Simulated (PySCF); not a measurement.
Geometry:
| atom | x (Å) | y (Å) | z (Å) |
| --- | --- | --- | --- |
| Cu1 | 0.027 | -0.041 | -2.547 |
| C2 | 0.016 | -0.020 | -0.685 |
| N3 | -0.813 | 0.655 | 0.146 |
| C4 | -0.529 | 0.438 | 1.477 |
| C5 | 0.527 | -0.416 | 1.498 |
| N6 | 0.831 | -0.672 | 0.178 |
| H7 | -1.549 | 1.254 | -0.203 |
| H8 | -1.089 | 0.895 | 2.287 |
| H9 | 1.074 | -0.850 | 2.329 |
| H10 | 1.575 | -1.278 | -0.142 |
| F11 | 0.029 | -0.050 | -4.306 |

Geometry: PBE0-D3(BJ)/def2-SVP; GIAO shifts from PySCF 2.14, gas phase, non-relativistic, averaged over equivalent atoms.

At PBE/pcSseg-1 (pcSseg-2 on Cu) (195 basis functions, 95 s wall time on 1 thread of an Intel Xeon, shared host):
```tsv
atoms	δ (ppm)
C2	171.6
C4/C5	116.5
N3/N6	201.8
H7/H10	8.22
H8/H9	6.70
F11	-239.9
```

Referencing at the same level of theory: ¹³C (σ = 180.03 ppm) and ¹H (σ = 31.20 ppm) vs TMS; ¹⁵N (σ = 265.06 ppm) against NH3; ¹⁹F (σ = 144.73 ppm) vs CFCl3.

Question: Estimate the result of repeating the calculation with B3LYP/pcSseg-1 (pcSseg-2 on Cu).

Answer: 
| atoms | δ at B3LYP/pcSseg-1 (pcSseg-2 on Cu) | change |
| --- | --- | --- |
| C2 | 186.3 | +14.7 |
| C4/C5 | 120.4 | +3.9 |
| N3/N6 | 205.4 | +3.6 |
| H7/H10 | 8.45 | +0.23 |
| H8/H9 | 6.83 | +0.13 |
| F11 | -261.7 | -21.8 |

Scale: ¹³C (179.24 ppm), ¹H (31.38 ppm) vs TMS; ¹⁵N (263.54 ppm) against NH3; CFCl3 for ¹⁹F (171.94 ppm) (reference shieldings calculated alike).

The largest change is at F11 (fluorine bonded to Cu). Cost: 195 basis functions, 56 s wall time on 1 thread of an Intel Xeon, shared host.

Unscaled 19F shifts against computed CFCl3 carry errors that often reach 10 to 50 ppm. Experimental scales use liquid or dissolved standards, which lie at an offset from isolated NH3 (liquid NH3: subtract about 20 ppm). Unscaled 15N shifts of sp2 nitrogen come out 20 to 40 ppm too high even then.
